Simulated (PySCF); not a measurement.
The aim was a calculation of H4BN, charge -1, doublet, geometry from GFN2-xTB (a state made from the parent by changing its charge; the spin is typed, not shown lowest) (in this run its highest filled SCF level lies above zero, so its values depend strongly on the basis, on diffuse functions most of all) with BHANDHLYP/6-31+G*, TDA (PySCF).

Here is a job for PySCF.
```python
from pyscf import gto, scf, dft, tdscf

mol = gto.Mole()
mol.atom = '''
    B    -0.85739761    0.11505474   -0.15471945
    N     0.69802568   -0.11489539   -0.10069459
    H    -1.47120436   -0.93881153    0.11781918
    H    -1.24712929    1.06392413    0.59899417
    H     1.15178839    0.78705797    0.04828188
    H     0.96735360   -0.68317647    0.71336413
'''
mol.basis = '6-31+g*'
mol.charge = -1
mol.spin = 1
mol.verbose = 4
mol.build()

mf = dft.UKS(mol)
mf.xc = 'bhandhlyp'
mf.max_cycle = 2
mf.kernel()
td = mf.TDA()
td.nstates = 5
td.kernel()
td.analyze()
```

The log (banner, timings and long lists left out):

```

** Excitation energies and oscillator strengths **
Excited State   1:      0.62715 eV   1976.94 nm  f=0.0206
       9a ->   11a     -0.98562
       9a ->   12a     -0.11999
Excited State   2:      0.73910 eV   1677.51 nm  f=0.0066
       9a ->   11a     -0.11939
       9a ->   12a      0.99043
Excited State   3:      1.51370 eV    819.08 nm  f=0.0367
       9a ->   13a      0.96766
       8b ->    9b     -0.13435
Excited State   4:      2.03079 eV    610.52 nm  f=0.0048
       8a ->   10a     -0.26461
       9a ->   13a      0.11332
       8b ->    9b      0.92131
       8b ->   13b     -0.15221
Excited State   5:      2.45219 eV    505.61 nm  f=0.0475
       8a ->   10a     -0.90397
       8a ->   14a      0.14115
       9a ->   14a     -0.22512
       8b ->    9b     -0.28186

** Transition electric dipole moments (AU) **
state          X           Y           Z        Dip. S.      Osc.
  1        -0.2029      0.3747     -1.0757      1.3386      0.0206
  2        -0.0701     -0.3779     -0.4677      0.3664      0.0066
  3        -0.5478      0.2010     -0.8055      0.9894      0.0367
  4         0.1276     -0.0254     -0.2832      0.0971      0.0048
  5        -0.5000     -0.0112      0.7347      0.7898      0.0475

** Transition velocity dipole moments (imaginary part, AU) **
state          X           Y           Z        Dip. S.      Osc.
  1        -0.0178      0.0084     -0.0318      0.0014      0.0406
  2        -0.0009     -0.0248      0.0102      0.0007      0.0177
  3        -0.0871      0.0355     -0.0973      0.0183      0.2195
  4         0.0147     -0.0059     -0.0376      0.0017      0.0149
  5        -0.0642      0.0122      0.0655      0.0086      0.0633

** Transition magnetic dipole moments (imaginary part, AU) **
state          X           Y           Z
  1        -0.1480     -0.2733     -0.0428
  2         0.3686     -0.0362     -0.0517
  3         0.0609      0.1201     -0.0212
  4        -0.0257     -0.1302      0.1538
  5         0.0422      0.0099     -0.3158
```

Q: Why isn't this the intended calculation, and what should change?

A: The response ran on an unconverged SCF. The run doesn't converge: `WARN: Ground state SCF is not converged`. Mend: converge the SCF first.
```diff
 mf.xc = 'bhandhlyp'
-mf.max_cycle = 2
 mf.kernel()
```
The mended run converges to -81.91120 Eh.
